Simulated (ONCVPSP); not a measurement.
# Before and after: ONCV potential for neptunium

Np, optimised norm-conserving Vanderbilt (ONCV), made with ONCVPSP 4.0.1 (PBE, scalar-relativistic). Core [Xe] 4f14, reference 5d10 5f4 6s2 6p6 6d1 7s1.5 (charge +0.5). Waves: 6s+7s: rc 2.40 bohr, ncon 4, nbas 7, qcut 6.4 1/bohr, 2 projectors; 6p: rc 2.85 bohr, ncon 4, nbas 7, qcut 4.2 1/bohr, 2 projectors, debl 1.4 Ha; 5d+6d: rc 1.55 bohr, ncon 5, nbas 10, qcut 9.8 1/bohr, 2 projectors; 5f: rc 1.55 bohr, ncon 3, nbas 8, qcut 13.3 1/bohr, 2 projectors, debl 3.8 Ha. Local part: polynomial inside 1.10 bohr (lpopt 5, dvloc0 2 Ha). Core correction: Teter function fitted to the true core (icmod 2), fcfact 0.6.

All-electron outer shells of the reference configuration (PBE, scalar-relativistic, ld1.x):

```json
{"shell": "5p", "level (eV)": "-220.30", "outermost node (bohr)": "0.40", "outermost maximum (bohr)": "0.69"}
{"shell": "5d", "level (eV)": "-107.60", "outermost node (bohr)": "0.42", "outermost maximum (bohr)": "0.78"}
{"shell": "6s", "level (eV)": "-52.91", "outermost node (bohr)": "0.76", "outermost maximum (bohr)": "1.32"}
{"shell": "6p", "level (eV)": "-26.95", "outermost node (bohr)": "0.87", "outermost maximum (bohr)": "1.58"}
{"shell": "5f", "level (eV)": "-7.21", "outermost node (bohr)": "0.43", "outermost maximum (bohr)": "1.02"}
{"shell": "7s", "level (eV)": "-6.79", "outermost node (bohr)": "1.71", "outermost maximum (bohr)": "3.34"}
{"shell": "6d", "level (eV)": "-4.97", "outermost node (bohr)": "1.05", "outermost maximum (bohr)": "2.32"}
```

Change: s: qcut 4.8; p: qcut 3.1; d: qcut 7.3; f: qcut 10.

Cutoffs: the cutoffs (Ha) at which the residual kinetic energy of the hardest occupied pseudo-wave falls to 1 and 0.1 mHa per electron; they do not see the model core or the augmentation charge, which bear on the density cutoff. Errors are all-electron minus pseudo energies relative to the spin-unpolarised reference configuration.

**Question.** Predict the effect on cutoff, ghosts and configuration errors.

**Answer.** The potential gets harder (53 Ha and 61 Ha → 137 Ha and 160 Ha); the bound ghosts move from p, s to d, p, s; the number of tests with a reliable result goes from 4 to 3; of the 3 tests that both files solve, the error grows in 1 and shrinks in 0 by more than 15 % and 0.3 meV (median size 2.3 → 2.4 meV).

| quantity | base | changed |
| --- | --- | --- |
| cutoff, loose | 53 Ha | 137 Ha |
| cutoff, tight | 61 Ha | 160 Ha |
| loose cutoff by channel | s 12 Ha, p 5.1 Ha, d 40 Ha, f 53 Ha | s 8.5 Ha, p 5.1 Ha, d 137 Ha, f 41 Ha |
| bound ghosts | s, p | s, p, d |
| GHOST(+) flags under 300 eV | none | none |
| tests with a reliable result | 4 of 4 | 3 of 4 |
| error for 5d10 5f4 6s2 6p6 6d1 7s2, meV [ΔE -2.77 eV] | +1.7 | +1.6 |
| error for 5d10 5f4 6s2 6p6 6d1 7s1, meV [ΔE 4.05 eV] | -2.3 | -2.4 |
| error for 5d10 5f4 6s1 6p6 6d1 7s2, meV [ΔE 52.23 eV] | -73 | -142 |
| s: phases at 2.43 bohr within 0.05 rad from the reference energy up to (Ha; the scan ends near 5) | 4.3 | 3.8 |
| p: phases at 2.89 bohr within 0.05 rad from the reference energy up to (Ha; the scan ends near 5) | 3.4 | 3.4 |
| d: phases at 1.57 bohr within 0.05 rad from the reference energy up to (Ha; the scan ends near 5) | to the end of the scan | to the end of the scan |
| f: phases at 1.57 bohr within 0.05 rad from the reference energy up to (Ha; the scan ends near 5) | to the end of the scan | to the end of the scan |
| rms error of d²Exc/dni dnj with the model core, mHa | 1.20 | 1.55 |

 A true bound ghost makes a file unfit for plane-wave use even where its test errors are small: the radial tests pick states by their node count and pass the ghost by.

The phases are scanned on a grid, which can step over a narrow ghost, so a range of agreement may be shorter than given.

Time and hardware: two timed runs behind this took 14 s of wall time each, on one thread (processor not recorded).
